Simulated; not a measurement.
AsF3, triplet, geometry from GFN2-xTB (a higher spin typed on purpose: for a closed-shell molecule this is an excited state); B3LYP/6-31G* in the program.

Starting point, a job that works:

The input:
Input:
```yaml
crystal:
  periodic: [false, false, false]
  atoms:
    - {symbol: F, position_ang: [-1.75854617, -0.86921053, 0.20925575]}
    - {symbol: As, position_ang: [0.07555063, -0.21534643, 0.07876260]}
    - {symbol: F, position_ang: [1.94209977, 0.34601691, -0.01789853]}
    - {symbol: F, position_ang: [-0.46057259, 1.31279719, -0.48015343]}
basis:
  gaussian:
    orbitals: 6-31G*
hamiltonian:
  xc: b3lyp
magnetization: {spin_polarized: true, initial_magnetization: 2}
```

It converges to -2535.06451 Eh.

Edit:
```diff
   xc: b3lyp
-magnetization: {spin_polarized: true, initial_magnetization: 2}
+magnetization: {spin_polarized: true, initial_magnetization: 4}
```

Question: Predict the outcome of the edited job.

Answer: 4 unpaired electrons were typed, another state of the same parity. The run ends without an error, but with the wrong result: -2534.77165 Eh against -2535.06451 Eh for the correct input (183.8 kcal/mol). Signs: <S^2> 6.01 in place of 2.01.

Edit:
```diff
   xc: b3lyp
-magnetization: {spin_polarized: true, initial_magnetization: 2}
+magnetization: {spin_polarized: true, initial_magnetization: 3}
```

Question: Predict the outcome of the edited job.

Answer: initial_magnetization was given the multiplicity, not the unpaired electrons. The program stops before any SCF cycle: `Error: a molecule whose nuclei and cores have a total charge of 60 cannot have a net charge of 0 together with 3 unpaired electrons`.

Edit:
Input:
```diff
   gaussian:
-    orbitals: 6-31G*
+    orbitals_basis: 6-31G*
 hamiltonian:
```

Question: What happens when this is run?

Answer: A key is misspelt. The program stops before any SCF cycle: `Error: YAML parse error: error: line 10 column 5: unknown field 'orbitals_basis', expected one of orbitals, fitting, final_grid, nuclear_model, ghost_atoms, point_charges, symmetry_tolerance_ang, pivot_positions_ang, initial_orbitals, maximum_overlap, occupati`.

Edit:
```diff
 magnetization: {spin_polarized: true, initial_magnetization: 2}
+kpoints:
+  mp_grid: {grid: [1, 1, 1]}
```

Question: What does the program do after this edit?

Answer: A plane-wave key was typed in a Gaussian-basis run. The program stops before any SCF cycle: `Error: invalid value for 'basis.gaussian': such a run doesn't read kpoints; remove what it names`.
